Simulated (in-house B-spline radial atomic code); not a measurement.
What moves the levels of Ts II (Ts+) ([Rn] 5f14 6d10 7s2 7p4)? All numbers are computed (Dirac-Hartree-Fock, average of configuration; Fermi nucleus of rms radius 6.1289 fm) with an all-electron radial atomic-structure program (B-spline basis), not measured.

Baseline run (computed): total energy -53491.9065 hartree, 1s1/2 at -7988.17 hartree, 7p3/2 at -14.871 eV with <r> = 2.891 bohr.

Scaling the speed of light c (a factor of 100 is close to the non-relativistic limit):

```csv
c/c0,ΔE (hartree),7p3/2 level (eV),7p3/2 <r> (bohr)
0.95,-1619.5,-14.5291,2.92
0.98,-584.58,-14.7434,2.901
1.02,517.41,-14.9873,2.882
1.5,5430.6,-16.1508,2.833
100,8095,-16.7292,2.833
```

Changing the nucleus:

```
                                          nucleus  ΔE (eV)
         Gaussian nucleus of rms radius 6.1289 fm    -90.8
uniform spherical nucleus of rms radius 6.1289 fm     16.1
           Gaussian nucleus of rms radius 0.01 fm    -8450
            Fermi nucleus of rms radius 6.0063 fm     -170
            Fermi nucleus of rms radius 6.2515 fm      170
```

A larger nucleus binds the electrons less, roughly as the density at the nucleus times the change of the nuclear <r²>. At equal rms radius the shape enters only through higher moments. A radius of 0.01 fm is nearly a point.

(1) The nuclear charge is raised by 0.1. What does the Hellmann-Feynman theorem predict for the energy, and what is found?

Results:

(1) dE/dZ ≈ -Σ<1/r>, which is -1301.06 at the start and -1303.87 at the end; their mean times 0.1 is -130.25 hartree, and the two runs differ by -130.1 hartree. The gap comes from the finite nucleus, inside which the potential is weaker than 1/r.

Time and hardware: 12 timed runs behind this took 1.1 to 4.6 s of wall time each (median 1.7 s), on one thread (processor not recorded).
